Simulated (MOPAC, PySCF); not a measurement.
C2H4N2O, SMILES `[H]/N=C/O/C=N/[H]` (N–C–O–C torsion -32°, C–O–C–N torsion -32°), neutral singlet in the gas phase. 

Cartesian coordinates (Å):
SMILES: [H]/N=C/O/C=N/[H]
```xyz
9

N      1.3151    -0.6557     0.8214
C      1.2381     0.1686    -0.1306
O      0.1112     0.9179    -0.3973
C     -1.1625     0.4555    -0.1396
N     -1.4868    -0.7618    -0.2079
H      2.2578    -1.0580     0.8584
H      2.0275     0.4749    -0.8333
H     -1.8095     1.3241     0.0546
H     -2.4908    -0.8654    -0.0257
```
Charge 0, multiplicity 1.

All levels are single points at this geometry (PBE-D3(BJ)/def2-TZVP); Pople sets use spherical d functions. Orbital energies aren't observables, and empty levels follow the basis.

PM6 in MOPAC gives gap (eV) = 10.66.

Estimate the gap (eV) from each of these levels: PBE-D3(BJ)/def2-TZVP in PySCF; B3LYP/3-21G in PySCF; B3LYP/6-31G* in PySCF; M06-2X/6-31G* in PySCF; PM3 in MOPAC.


| level | gap (eV) |
|---|---|
| PBE-D3(BJ)/def2-TZVP in PySCF | 4.61 |
| B3LYP/3-21G in PySCF | 6.66 |
| B3LYP/6-31G* in PySCF | 6.82 |
| M06-2X/6-31G* in PySCF | 9.83 |
| PM3 in MOPAC | 10.93 |
